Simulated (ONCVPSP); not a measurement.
**thallium (Tl): variants of one ONCV potential**

Base potential:

```
Element                 : thallium
Generator               : ONCVPSP 4.0.1
Type                    : optimised norm-conserving Vanderbilt (ONCV)
Functional              : LDA (Perdew-Wang 92)
Relativity              : fully relativistic
Frozen core             : [Xe] 4f14
Valence charge          : 13
Reference configuration : 5d10 6s2 6p1
Partial waves           : 6s: rc 2.05 bohr, ncon 5, nbas 8, qcut 3.2 1/bohr, 2 projectors, debl 1.5 Ha; 6p: rc 3.25 bohr, ncon 4, nbas 9, qcut 2.2 1/bohr, 1 projector; 5d: rc 1.95 bohr, ncon 4, nbas 9, qcut 8.7 1/bohr, 1 projector
Local potential         : polynomial inside 1.80 bohr (lpopt 4, dvloc0 4 Ha)
Core correction         : Teter function, fcfact 3.25, rcfact 1.35
```

Open shells are filled in proportion to 2j + 1.

All-electron outer shells of the reference configuration (LDA (PZ), scalar-relativistic, ld1.x):

```json
{"shell": "4f", "level (eV)": "-114.41", "outermost node (bohr)": "–", "outermost maximum (bohr)": "0.36"}
{"shell": "5p", "level (eV)": "-76.26", "outermost node (bohr)": "0.50", "outermost maximum (bohr)": "0.90"}
{"shell": "5d", "level (eV)": "-15.62", "outermost node (bohr)": "0.53", "outermost maximum (bohr)": "1.11"}
{"shell": "6s", "level (eV)": "-9.83", "outermost node (bohr)": "1.04", "outermost maximum (bohr)": "2.08"}
{"shell": "6p", "level (eV)": "-2.58", "outermost node (bohr)": "1.23", "outermost maximum (bohr)": "2.91"}
```

Cutoffs, loose and tight: the cutoffs (Ha) at which the residual kinetic energy of the hardest occupied pseudo-wave falls to 1 and 0.1 mHa per electron. They do not see the model core or the augmentation charge, which bear on the density cutoff. Test errors are all-electron minus pseudo excitation energies from the reference, over the configurations 5d10 6s2 6p0; 5d10 6s1 6p0; 5d10 6s0 6p0; 5d9 6s2 6p2. A dash means not determined; rows that change the core or the reference have their own tests. The largest error is taken over the tests solved by every variant that gives reliable tests at all: 5d10 6s1 6p0; 5d10 6s2 6p0; 5d9 6s2 6p2.

| change | outcome | cutoff, loose | cutoff, tight | bound ghosts | GHOST(+) flags above zero | largest test error (meV) |
| --- | --- | --- | --- | --- | --- | --- |
| base | generated | 24 Ha | 30 Ha | none | s | -33 |
| local potential polynomial inside 1.80 bohr (lpopt 4, dvloc0 3 Ha) | generated | 24 Ha | 30 Ha | none | s | -27 |
| s: rc 2.12 | failed: ERROR pspot: first pseudo wave function has node, program will stop | – | – | – | – | – |
| d: qcut 5.5 | generated | 34 Ha | 80 Ha | none | s | -23 |
| p: qcut 3.1 | generated | 24 Ha | 30 Ha | none | s | -64 |
| all radii but the core radius scaled by about 1.06 (s 2.16, p 3.44, d 2.06 bohr); local potential polynomial inside 1.90 bohr (lpopt 4, dvloc0 4 Ha) | failed: ERROR pspot: first pseudo wave function has node, program will stop | – | – | – | – | – |
| core [Kr] 4d10 4f14, valence charge 21; reference 5s2 5p6 5d10 6s2 6p0.5; waves now 5s+6s: rc 1.20 bohr, ncon 4, nbas 7, qcut 12.4 1/bohr, 2 projectors; 5p+6p: rc 1.30 bohr, ncon 3, nbas 7, qcut 11.1 1/bohr, 2 projectors; 5d: rc 1.85 bohr, ncon 4, nbas 9, qcut 9.5 1/bohr, 2 projectors, debl 1.6 Ha; local potential polynomial inside 1.10 bohr (lpopt 5, dvloc0 0 Ha) | failed: ERROR pspot: first pseudo wave function has node, program will stop | – | – | – | – | – |
| s: nbas 10 | failed: ERROR pspot: first pseudo wave function has node, program will stop | – | – | – | – | – |

Task: What comes out with this change to the base: functional PBE?

Result: outcome: generated; cutoff, loose: 24 Ha; cutoff, tight: 30 Ha; bound ghosts: none; GHOST(+) flags above zero: s; largest test error (meV): -43.

Cost: 9 timed runs behind this (4 unconverged or failed) lasted 0.22 to 5 s of wall time each (median 4.9 s), on one thread (processor not recorded).
